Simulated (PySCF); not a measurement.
Compound: cis-Si(SMe2)2Cl4, C₄H₁₂Cl₄S₂Si.
Geometry (PBE0-D3(BJ)/def2-SVP, Å), atoms numbered from 1 in this order:
```xyz
23
C4H12Cl4S2Si angstrom
Si    -0.8454    0.0321   -0.8396
S     -0.6335   -0.0560    1.7188
C     -1.6956   -1.4159    2.2364
C     -1.6247    1.3184    2.3302
H     -2.6474   -1.3659    1.6885
H     -1.8537   -1.3407    3.3211
H     -1.1772   -2.3489    1.9919
H     -2.5792    1.3518    1.7858
H     -1.7843    1.1808    3.4085
H     -1.0612    2.2390    2.1448
Cl    -0.6560    0.0860   -2.9501
S      1.7123    0.0065   -0.6292
C      2.2882    1.3914   -1.6266
C      2.2693   -1.3440   -1.6826
H      1.7466    1.4034   -2.5834
H      3.3706    1.2832   -1.7806
H      2.0739    2.3095   -1.0696
H      1.7423   -1.2971   -2.6464
H      3.3565   -1.2577   -1.8160
H      2.0221   -2.2813   -1.1730
Cl    -2.9570    0.0509   -0.6510
Cl    -0.5836    2.1522   -0.5419
Cl    -0.6257   -2.1078   -0.6578
```

Computed at PBE0/pcSseg-1 (PySCF, non-relativistic), with Q(33S) = −0.0678 b, Q(35Cl) = −0.0817 b: S2, 33S (I = 3/2): χzz = 34.58 MHz, η = 0.675; Cl11, 35Cl (I = 3/2): χzz = -46.23 MHz, η = 0.140; Cl22, 35Cl (I = 3/2): χzz = -45.90 MHz, η = 0.077.

Q: Find the zero-field quadrupole resonance frequencies of 33S at S2.

A: From ν = (|χ|/2)√(1 + η²/3): ν = 18.56 MHz (sulfur bonded to 2 C and Si).

Q: Where would the pure quadrupole (NQR) lines of 35Cl at Cl11 fall for the rigid, isolated species?

A: From ν = (|χ|/2)√(1 + η²/3): ν = 23.19 MHz (chlorine bonded to Si). For 37Cl the ratio of quadrupole moments, 0.7881, gives 18.28 MHz.

Q: Where would the pure quadrupole (NQR) lines of 35Cl at Cl22 fall for the rigid, isolated species?

A: From ν = (|χ|/2)√(1 + η²/3): ν = 22.97 MHz (chlorine bonded to Si). For 37Cl the ratio of quadrupole moments, 0.7881, gives 18.10 MHz.

Q: Apply the simplest Townes–Dailey estimate (no s hybridisation, no π bonding), ionic character = 1 − χzz/χ0, where χ0 is the coupling for one missing p electron along the bond: −109.74 MHz for 35Cl.

A: Cl11 on Si1: 1 − (-46.23)/(-109.74) = 0.58; Cl22 on Si1: 1 − (-45.90)/(-109.74) = 0.58. In this model a purely covalent bond gives χ0 and a free halide ion gives zero; s hybridisation or π bonding, where present, is counted here as ionic character.

In a crystal, neighbours and librations shift these lines. The small basis limits the accuracy of the gradients.

These values come from a run that also computed NMR shieldings. On 2 threads of an AMD EPYC 9R45, no GPU, on a shared host, this took 43 s wall, 1.7 min CPU (grids of density and orbitals included) and 2.5 GiB of memory at its peak.
